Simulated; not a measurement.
Consider the ligand exchange at the Si–N bond: `O=C=N[SiH2]O` + `C[SeH]` → `C[Se][SiH2]O` + `N=C=O`.

Isolated molecules relaxed with PBE0-D4/def2-TZVP; ΔE leaves out vibrations. CCSD(T)/CBS adds triple-zeta CCSD(T) − MP2 to the extrapolated MP2 energy (def2 sets, frozen cores). This one scheme is used for every species. DFT in def2-TZVPP. B3LYP here is the variant with VWN-RPA as its local correlation; programs differ in this. For Se outer-core shells are correlated without core-valence functions, which leaves a few kJ/mol of doubt a bond. Scalar relativity is left out up to krypton. One conformer a species, not always the lowest.

Task: Is it downhill or uphill in electronic energy at CCSD(T)/CBS, and by how much? (Estimate.)

Result: the program gave: Uphill: ΔE = +38.5 kJ/mol.

Task: What do these levels give: PBE-D4, PBE0-D4, B3LYP-D4, B3LYP, MP2/def2-QZVPP, SCS-MP2/def2-QZVPP? (Estimate.)

Result: the program gave: PBE-D4 26.5, PBE0-D4 33.0, B3LYP-D4 41.7, B3LYP 47.4, MP2/def2-QZVPP 39.8, SCS-MP2/def2-QZVPP 45.5 kJ/mol.

Largest T1 diagnostic among the species: 0.018.

The D4 term adds −5.7 kJ/mol with B3LYP and −3.1 kJ/mol with PBE0; it sums over pairs of atoms, weighted by their polarisabilities, and B3LYP, whose exchange is more repulsive, gets the larger term. From PBE to PBE0 (25 % exact exchange), in def2-TZVPP and without D4, ΔE moves by +6.1 kJ/mol.

Wall times of runs on species here (4 to 10 atoms): PBE-D4/def2-TZVPP single point (4 runs), 1.2 to 3.2 s each; B3LYP-D4/def2-TZVPP single point (4 runs), 1.5 to 5.5 s each; PBE0-D4/def2-TZVP relaxation (4 runs), 9.5 to 73 s each; CCSD(T)/def2-TZVPP single point (4 runs), 3.2 s to 2 min each. They ran on 2 to 4 threads of Arm Neoverse V2 or Intel Xeon Platinum 8259CL (where recorded). Some hosts were shared, and the program was a development build.
